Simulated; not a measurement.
Results of a calculation; reference values are marked as such.
Species: Ca. Configuration: [Ar] 4s2 (the NIST ground configuration). Level of theory: non-relativistic Kohn-Sham, SCAN, spin-unpolarised, spherical densities, point nucleus; meta-GGA in the generalised Kohn-Sham scheme (a radial shooting solver on a logarithmic mesh with Libxc functionals).

Normalised radial functions P(r) = r R(r), r in bohr:

```
   r/bohr * 2p, o 3p, + 4s (the largest magnitude, 1.69, reaches the edge; | marks zero, & curves that meet)
 0.006508                             &
 0.007456                             &
 0.008543                             &+
 0.009787                             &+
  0.01121                             &+
  0.01285                             o&
  0.01472                             o&
  0.01686                             o&
  0.01932                             o&
  0.02231                             |&*
  0.02556                             |&*
  0.02929                             |& *
  0.03355                             |& *
  0.03844                             |&  *
  0.04404                             |+o  *
  0.05045                             |+o   *
  0.05781                             |+ o    *
  0.06623                             |+ o     *
  0.07587                             |+  o      *
  0.08693                             +   o        *
  0.09959                             +    o         *
   0.1141                             +     o           *
   0.1307                            +|     o             *
   0.1498                            +|      o              *
   0.1716                           + |      o                *
   0.1966                           + |       o                 *
   0.2252                           + |      o                   *
    0.258                           + |      o                   *
   0.2956                           + |     o                   *
   0.3387                           + |   o                    *
    0.388                            +| o                   *
   0.4446                            o+                  *
   0.5093                         o   |+              *
   0.5835                      o      | +         *
   0.6685                   o         |  +     *
   0.7659                o            |   + *
   0.8775               o             |   &
    1.005              o              | *+
    1.152              o              |*+
     1.32               o             |&
    1.512                 o          +*
    1.746                   o      +  *
        2                      o  +   *
    2.292                       +o    *
    2.626                     +   o   *
    3.008                     +     o *
    3.446                    +       o*
    3.948                     +      o*
    4.524                     +       &
    5.183                       +     &
    5.938                        +    &
    6.803                         +   &
    7.794                           + &
    8.929                            +&
    10.23                            +&
    11.72                             &
    13.43                             &
```

2p: eigenvalue -339.02 eV, 0 radial nodes, <r> = 0.328 bohr, 90 % of the charge inside 0.540 bohr. 3p: eigenvalue -28.993 eV, 1 radial node at r = 0.421 bohr, <r> = 1.27 bohr, 90 % of the charge inside 1.96 bohr. 4s: eigenvalue -3.828 eV, 3 radial nodes at r = 0.102, 0.442, 1.44 bohr, <r> = 4.08 bohr, 90 % of the charge inside 6.09 bohr.

The calculation behind this took 0.13 s (wall time) on one thread of Arm Neoverse N1. The host was shared, so the time is rough.
